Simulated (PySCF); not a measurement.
Ranking problems on computed properties.

Each SMILES stands for a single optimised conformer of the isolated species, non-relativistic unless stated; the electronic structure was computed with PySCF and density fitting.

The conformers computed, where there is a choice (atom-mapped SMILES and torsion angles):
- `[CH3:1][CH2:2][C@@H:3]([CH3:4])[PH+:5]1[CH:6]=[CH:7]1`: C1–C2–C3–C4 -176°, C2–C3–P5–C6 114°
- `[CH2:1]=[C:2]([CH3:3])[P:4]([CH3:5])[c:6]1[cH:7][cH:8][cH:9][o:10]1`: C1–C2–P4–C5 -29°, C2–P4–C6–C7 -119°
- `[CH3:1][P@:2](=[O:3])([OH:4])[c:5]1[cH:6][cH:7][cH:8][cH:9][n:10]1`: C1–P2–C5–C6 -35°, H–O4–P2–C1 170°
- `[O:1]=[S@@:2]1[O:3][CH2:4][C@H:5]([CH2:6][C:7]([F:8])([F:9])[F:10])[O:11]1`: C4–C5–C6–C7 75°, C5–C6–C7–F8 175°
- `[CH3:1][CH2:2][CH2:3][C:4]1=[CH:5][C:6](=[O:7])[SiH2:8][CH2:9]1`: C1–C2–C3–C4 180°, C2–C3–C4–C5 102°
- `[CH2:1]=[CH:2][SiH2:3][SiH2:4][C:5]#[N:6]`: C1–C2–Si3–Si4 -11°, C2–Si3–Si4–C5 54°
- `[H]/[N:1]=[CH:2]\[SiH2:3][O:4][CH:5]=[O:6]`: N1–C2–Si3–O4 -2°, C2–Si3–O4–C5 179°, Si3–O4–C5–O6 0°
- `[CH3:1][c:2]1[cH:3][cH:4][cH:5][c:6]([P@@H:7]([CH3:8])=[O:9])[cH:10]1`: C5–C6–P7–C8 63°
- `[CH3:1][O:2][c:3]1[cH:4][cH:5][c:6]([CH3:7])[c:8]([CH3:9])[p:10]1`: C1–O2–C3–C4 180°
- `[O:1]=[C:2]=[C:3]([CH:4]=[O:5])[C@H:6]([SiH3:7])[CH2:8][SiH3:9]`: C2–C3–C4–O5 -179°, C2–C3–C6–Si7 99°, C3–C6–C8–Si9 -168°

The conformers of `CC1=C(F)C[P@](C)(=S)C1` aren't listed.

Question: Rank by HOMO–LUMO gap, highest first (PBE0/pcSseg-1 at GFN2-xTB geometries).
A. `C=C(C)P(C)c1ccco1`
B. `CC[C@@H](C)[PH+]1C=C1`
C. `N#CC1[SiH2]C[SiH2]1`
D. `CC1=C(F)C[P@](C)(=S)C1`
E. `C[P@](=O)(O)c1ccccn1`

Answer: B (7.60 eV), C (7.35 eV), D (6.67 eV), A (6.46 eV), E (6.16 eV).

Question: Rank by HOMO energy, highest first (PBE0/pcSseg-1 at GFN2-xTB geometries).
A. `C[P@](=O)(O)C1=CC=CC=N1`
B. `CCCC1=CC(=O)[SiH2]C1`
C. `C=C[SiH2][SiH2]C#N`
D. `CC1=C(F)C[P@](C)(=S)C1`
E. `O=[S@@]1OC[C@H](CC(F)(F)F)O1`
F. `N#CC1[SiH2]C[SiH2]1`

Answer: B (-6.42 eV), D (-6.57 eV), A (-7.50 eV), F (-8.07 eV), C (-8.32 eV), E (-8.65 eV).

Question: Rank by dipole moment, lowest first (PBE0/pcSseg-1 at GFN2-xTB geometries).
A. `[H]/N=C\[SiH2]OC=O`
B. `COc1ccc(C)c(C)p1`
C. `C[P@](=O)(O)C1=CC=CC=N1`
D. `Cc1cccc([P@@H](C)=O)c1`
E. `O1[S@@](=O)O[C@H](C1)CC(F)(F)F`

Answer: A (0.05 D), B (0.79 D), E (1.59 D), D (3.98 D), C (4.75 D).

Q: By how much do the two ends of that ranking differ?

A: By 4.70 D, between `C[P@](=O)(O)c1ccccn1` and `[H]/N=C\[SiH2]OC=O`.

Question: Rank by smallest rotational constant, lowest first (GFN2-xTB).
A. `CC[C@@H](C)[PH+]1C=C1`
B. `O=C=C(C=O)[C@H]([SiH3])C[SiH3]`
C. `C(C1[SiH2]C[SiH2]1)#N`
D. `C([SiH2][SiH2]C#N)=C`

Answer: B (0.617 GHz), D (1.138 GHz), A (1.194 GHz), C (1.385 GHz).

Timing: 12 timed runs behind this (PBE0/pcSseg-1 NMR shielding; inputs of 11 to 21 atoms) needed 14 s to 2.7 min of wall time each (median 44 s), on one thread of various Arm Neoverse and Intel Xeon processors (where recorded). Some hosts were shared with other jobs.
